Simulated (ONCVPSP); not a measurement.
# What one change does to a pseudopotential (actinium (Ac), ONCV)

| Quantity | Value |
| --- | --- |
| Element | actinium |
| Generator | ONCVPSP 4.0.1 |
| Type | optimised norm-conserving Vanderbilt (ONCV) |
| Functional | PBE |
| Relativity | fully relativistic |
| Frozen core | [Xe] 4f14 5d10 |
| Valence charge | 11 |
| Reference configuration | 6s2 6p6 6d1 7s2 |
| Partial waves | 6s+7s: rc 2.85 bohr, ncon 4, nbas 9, qcut 3.5 1/bohr, 2 projectors; 6p: rc 2.60 bohr, ncon 4, nbas 8, qcut 4.2 1/bohr, 2 projectors, debl 3.9 Ha; 6d: rc 3.85 bohr, ncon 3, nbas 8, qcut 4.3 1/bohr, 2 projectors, debl 3.9 Ha; f scattering state at 0.07 Ha: rc 2.60 bohr, ncon 3, nbas 7, qcut 4.8 1/bohr, local |
| Local potential | the f channel |
| Core correction | polynomial model core, fcfact 0.5 |

Open shells are filled in proportion to 2j + 1.

Change: s: ncon 5, nbas 10.

Cutoffs: the cutoffs (Ha) at which the residual kinetic energy of the hardest occupied pseudo-wave falls to 1 and 0.1 mHa per electron; they do not see the model core or the augmentation charge, which bear on the density cutoff. Errors are all-electron minus pseudo energies relative to the spin-unpolarised reference configuration.

Question: What does the change do?

Answer: The potential gets harder (6.5 Ha and 9.1 Ha → 6.5 Ha and 13 Ha); both files keep a bound ghost (s); of the 3 tests that both files solve, the error grows in 0 and shrinks in 1 by more than 15 % and 0.3 meV (median size 1.8 → 1.7 meV).

```tsv
quantity	base	changed
cutoff, loose	6.5 Ha	6.5 Ha
cutoff, tight	9.1 Ha	13 Ha
loose cutoff by channel	s 4.0 Ha, p 6.5 Ha, d 4.2 Ha	s 4.9 Ha, p 6.5 Ha, d 4.2 Ha
bound ghosts	s	s
GHOST(+) flags under 300 eV	p1/2 at 167.9 eV, p3/2 at 178.6 eV	p1/2 at 167.9 eV, p3/2 at 178.6 eV
tests with a reliable result	3 of 4	3 of 4
error for 6s2 6p6 6d1 7s1, meV [ΔE 6.26 eV]	-1.8	-1.7
error for 6s2 6p6 6d1 7s0, meV [ΔE 17.50 eV]	-1.5	-0.4
error for 6s2 6p6 6d0 7s2, meV [ΔE 5.11 eV]	-14	-14
s: phases at 2.90 bohr within 0.05 rad from the reference energy up to (Ha; the scan ends near 5)	2.2	2.2
p3/2: phases at 2.64 bohr within 0.05 rad from the reference energy up to (Ha; the scan ends near 5)	0.1	0.1
p1/2: phases at 2.64 bohr within 0.05 rad from the reference energy up to (Ha; the scan ends near 5)	-0.3	-0.3
d5/2: phases at 3.91 bohr within 0.05 rad from the reference energy up to (Ha; the scan ends near 5)	0.1	0.1
d3/2: phases at 3.91 bohr within 0.05 rad from the reference energy up to (Ha; the scan ends near 5)	0.1	0.1
f7/2: phases at 2.64 bohr within 0.05 rad from the reference energy up to (Ha; the scan ends near 5)	0.3	0.3
f5/2: phases at 2.64 bohr within 0.05 rad from the reference energy up to (Ha; the scan ends near 5)	0.2	0.2
rms error of d²Exc/dni dnj with the model core, mHa	1.92	1.94
```

Base: The cutoffs count occupied waves only; projector 1 of the f channel, the hardest unoccupied one, needs 16 Ha at the loose tolerance. Changed file: The cutoffs count occupied waves only; projector 1 of the f channel, the hardest unoccupied one, needs 16 Ha at the loose tolerance. A true bound ghost makes a file unfit for plane-wave use even where its test errors are small: the radial tests pick states by their node count and pass the ghost by.

Time and hardware: of two timed runs behind this, the shorter took 8.8 s of wall time and the longer 9.1 s, on one thread (processor not recorded).
